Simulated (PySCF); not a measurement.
# Basis-set dependence of population analyses: `C#[C][Al]([F])[C]#C`

Species: C4H2AlF.
Numbering: `[CH:1]#[C:2][Al:3]([F:4])[C:5]#[CH:6]` (hydrogens: H7 on C1; H8 on C6)

PBE0 throughout (PySCF), one geometry, spherical d and f functions. Isolated species at its PBE0-D3(BJ)/def2-SVP geometry, gas phase. Atoms taken as equivalent share a column and are averaged.

Mulliken charges (e):

```csv
basis,functions,C1/C6,C2/C5,Al3,F4,H7/H8
STO-3G,36,-0.157,-0.307,+0.968,-0.256,+0.108
6-31G,62,-0.399,-0.244,+1.254,-0.511,+0.272
pcSseg-0,62,-0.341,-0.532,+1.668,-0.505,+0.290
6-31G*,92,-0.207,-0.104,+0.591,-0.460,+0.246
cc-pVDZ,98,-0.081,-0.004,+0.496,-0.384,+0.030
def2-SVP,98,-0.243,-0.050,+0.875,-0.397,+0.054
aug-cc-pVDZ,160,+1.472,-0.876,+0.132,-0.646,-0.339
"6-311+G(2d,p)",182,-1.443,+0.580,+1.952,-0.565,+0.169
def2-TZVP,204,-0.091,-0.302,+0.748,-0.332,+0.185
cc-pVTZ,212,-0.010,-0.271,+0.552,-0.319,+0.165
IGLO-III,239,-0.181,-0.298,+1.233,-0.584,+0.155
```

IAO charges (e):

| basis | functions | C1/C6 | C2/C5 | Al3 | F4 | H7/H8 |
| --- | --- | --- | --- | --- | --- | --- |
| STO-3G | 36 | -0.156 | -0.412 | +1.285 | -0.455 | +0.152 |
| 6-31G | 62 | -0.142 | -0.392 | +1.188 | -0.537 | +0.208 |
| pcSseg-0 | 62 | -0.136 | -0.399 | +1.200 | -0.526 | +0.198 |
| 6-31G* | 92 | -0.140 | -0.410 | +1.247 | -0.552 | +0.202 |
| cc-pVDZ | 98 | -0.149 | -0.401 | +1.240 | -0.552 | +0.206 |
| def2-SVP | 98 | -0.143 | -0.404 | +1.245 | -0.550 | +0.199 |
| aug-cc-pVDZ | 160 | -0.157 | -0.402 | +1.264 | -0.567 | +0.210 |
| 6-311+G(2d,p) | 182 | -0.156 | -0.410 | +1.281 | -0.570 | +0.211 |
| def2-TZVP | 204 | -0.156 | -0.412 | +1.286 | -0.571 | +0.211 |
| cc-pVTZ | 212 | -0.157 | -0.410 | +1.279 | -0.568 | +0.211 |
| IGLO-III | 239 | -0.158 | -0.411 | +1.287 | -0.572 | +0.211 |

Hirshfeld charges (e):

| basis | functions | C1/C6 | C2/C5 | Al3 | F4 | H7/H8 |
| --- | --- | --- | --- | --- | --- | --- |
| STO-3G | 36 | -0.111 | -0.229 | +0.739 | -0.200 | +0.070 |
| 6-31G | 62 | -0.060 | -0.227 | +0.663 | -0.309 | +0.110 |
| pcSseg-0 | 62 | -0.066 | -0.228 | +0.684 | -0.305 | +0.104 |
| 6-31G* | 92 | -0.064 | -0.220 | +0.643 | -0.292 | +0.109 |
| cc-pVDZ | 98 | -0.065 | -0.221 | +0.648 | -0.285 | +0.105 |
| def2-SVP | 98 | -0.066 | -0.222 | +0.657 | -0.289 | +0.104 |
| aug-cc-pVDZ | 160 | -0.069 | -0.227 | +0.688 | -0.306 | +0.105 |
| 6-311+G(2d,p) | 182 | -0.069 | -0.228 | +0.687 | -0.304 | +0.106 |
| def2-TZVP | 204 | -0.069 | -0.224 | +0.672 | -0.295 | +0.105 |
| cc-pVTZ | 212 | -0.069 | -0.224 | +0.668 | -0.292 | +0.104 |
| IGLO-III | 239 | -0.072 | -0.223 | +0.677 | -0.294 | +0.104 |

ESP-fitted charges (e):

| basis | functions | C1/C6 | C2/C5 | Al3 | F4 | H7/H8 |
| --- | --- | --- | --- | --- | --- | --- |
| STO-3G | 36 | -0.127 | -0.472 | +1.214 | -0.340 | +0.163 |
| 6-31G | 62 | -0.038 | -0.674 | +1.538 | -0.579 | +0.233 |
| pcSseg-0 | 62 | -0.045 | -0.716 | +1.608 | -0.571 | +0.242 |
| 6-31G* | 92 | -0.112 | -0.574 | +1.345 | -0.481 | +0.254 |
| cc-pVDZ | 98 | -0.093 | -0.600 | +1.395 | -0.503 | +0.248 |
| def2-SVP | 98 | -0.089 | -0.617 | +1.430 | -0.510 | +0.245 |
| aug-cc-pVDZ | 160 | -0.143 | -0.561 | +1.381 | -0.505 | +0.266 |
| 6-311+G(2d,p) | 182 | -0.131 | -0.604 | +1.458 | -0.527 | +0.269 |
| def2-TZVP | 204 | -0.141 | -0.576 | +1.406 | -0.506 | +0.268 |
| cc-pVTZ | 212 | -0.136 | -0.576 | +1.394 | -0.499 | +0.265 |
| IGLO-III | 239 | -0.136 | -0.578 | +1.406 | -0.507 | +0.264 |

**Question.** Which scheme is steadiest as the basis changes?

**Answer.** Largest range over the bases for any column: Hirshfeld 0.11 e, IAO 0.12 e, ESP-fitted 0.39 e, Mulliken 2.91 e. Hirshfeld and IAO charges move least and Mulliken charges most, counted in e. Without the minimal STO-3G basis the ranges are Hirshfeld 0.05, IAO 0.10, ESP-fitted 0.26, Mulliken 2.91 e.

**Question.** How much do the charges still move between the two largest bases, cc-pVTZ and IGLO-III?

**Answer.** At most, over all atoms: Mulliken 0.680 e, IAO 0.007 e, Hirshfeld 0.009 e, ESP-fitted 0.013 e.

**Question.** What do the same runs give for the total energy, the frontier levels and the dipole moment?

**Answer.** 
```
        basis  energy (Eh)  HOMO (eV)  LUMO (eV)  μ (D)
       STO-3G    -489.1975      -5.42       2.76   0.08
        6-31G    -495.3646      -8.27      -1.71   2.71
     pcSseg-0    -494.6545      -8.50      -1.67   2.37
       6-31G*    -495.4325      -8.06      -1.51   2.15
      cc-pVDZ    -495.4628      -8.27      -1.73   2.23
     def2-SVP    -495.1894      -8.31      -1.68   2.16
  aug-cc-pVDZ    -495.4848      -8.41      -1.87   2.22
6-311+G(2d,p)    -495.5448      -8.42      -1.86   2.26
    def2-TZVP    -495.5724      -8.39      -1.78   2.15
      cc-pVTZ    -495.5610      -8.37      -1.75   2.12
     IGLO-III    -495.5759      -8.40      -1.80   2.15
```

The dipole is fixed by the density alone, so its range of 2.63 D shows that the density itself changes with the basis, not only its division among atoms.

Run times: 11 timed runs behind this (inputs of 8 atoms) took 1.9 to 19 s of wall time each (median 5.3 s), on one thread of Arm Neoverse V2. Among them: PBE0/STO-3G NMR shielding, 1.9 s; PBE0/6-31G NMR shielding, 3.6 s; PBE0/6-31G* NMR shielding, 4.9 s; PBE0/aug-cc-pVDZ NMR shielding, 10 s; PBE0/def2-TZVP NMR shielding, 14 s; PBE0/IGLO-III NMR shielding, 19 s. Each time covers all that its run computed. The hosts were shared, so the times are rough.
